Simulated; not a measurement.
Results of a calculation; reference values are marked as such.
Lv I, 116 electrons, occupied as [Rn] 5f14 6d10 7s2 7p4 (a chosen configuration; the ground configuration is not known).

Level of theory: Dirac Kohn-Sham, exchange-only LDA, spin-unpolarised, spherical densities, point nucleus; open shells are shared between the two j in proportion to 2j + 1 (a radial shooting solver on a logarithmic mesh with Libxc functionals).

Energy parts (Ry):
part                    energy
total             -104951.2724
kinetic            162979.2921
electron-nucleus  -303203.7065
Hartree             36718.2461
exchange            -1445.1042

Orbitals (lengths in bohr, moments of r in powers of bohr; r(90%) holds 90 % of the orbital's charge):
| orbital | occ. | eigenvalue (Ry) | r(90%) | <r^4> |
|---|---|---|---|---|
| 1s1/2 | 2 | -15685.88 | 0.0174 | 4.751e-08 |
| 2s1/2 | 2 | -3249.096 | 0.0604 | 5.542e-06 |
| 2p1/2 | 2 | -3146.910 | 0.0507 | 2.868e-06 |
| 2p3/2 | 4 | -2159.509 | 0.0699 | 9.995e-06 |
| 3s1/2 | 2 | -877.2368 | 0.148 | 0.0002039 |
| 3p1/2 | 2 | -832.9453 | 0.141 | 0.0001649 |
| 3p3/2 | 4 | -592.3177 | 0.176 | 0.0004044 |
| 3d3/2 | 4 | -532.9046 | 0.155 | 0.0002411 |
| 3d5/2 | 6 | -494.2625 | 0.164 | 0.0002991 |
| 4s1/2 | 2 | -255.4245 | 0.307 | 0.003832 |
| 4p1/2 | 2 | -234.6755 | 0.305 | 0.003701 |
| 4p3/2 | 4 | -165.2569 | 0.368 | 0.007957 |
| 4d3/2 | 4 | -136.1320 | 0.364 | 0.007425 |
| 4d5/2 | 6 | -125.5331 | 0.380 | 0.008840 |
| 4f5/2 | 6 | -87.39379 | 0.360 | 0.007015 |
| 4f7/2 | 8 | -84.23790 | 0.367 | 0.007605 |
| 5s1/2 | 2 | -69.13001 | 0.591 | 0.05394 |
| 5p1/2 | 2 | -59.91480 | 0.604 | 0.05877 |
| 5p3/2 | 4 | -39.42421 | 0.728 | 0.1243 |
| 5d3/2 | 4 | -26.95429 | 0.777 | 0.1586 |
| 5d5/2 | 6 | -24.17365 | 0.812 | 0.1900 |
| 5f5/2 | 6 | -9.28347 | 0.949 | 0.3511 |
| 5f7/2 | 8 | -8.65711 | 0.971 | 0.3861 |
| 6s1/2 | 2 | -14.00374 | 1.18 | 0.8500 |
| 6p1/2 | 2 | -10.56513 | 1.26 | 1.099 |
| 6p3/2 | 4 | -5.88494 | 1.57 | 2.706 |
| 6d3/2 | 4 | -2.04467 | 2.00 | 7.069 |
| 6d5/2 | 6 | -1.63498 | 2.15 | 9.494 |
| 7s1/2 | 2 | -1.50658 | 2.81 | 27.60 |
| 7p1/2 | 1.33333 | -0.70843 | 3.47 | 64.00 |
| 7p3/2 | 2.66667 | -0.24250 | 5.23 | 330.0 |

The highest occupied level is 7p3/2 at -3.299 eV. The density falls to 0.001 e/bohr^3 at r = 4.99 bohr. Summed over all electrons, <r^2> = 100.1 bohr^2, which gives a Langevin (diamagnetic) susceptibility term of -79.3 x 10^-6 cm^3/mol.

Time and hardware: the run behind this needed 0.34 s (wall time) on one thread (processor not recorded).
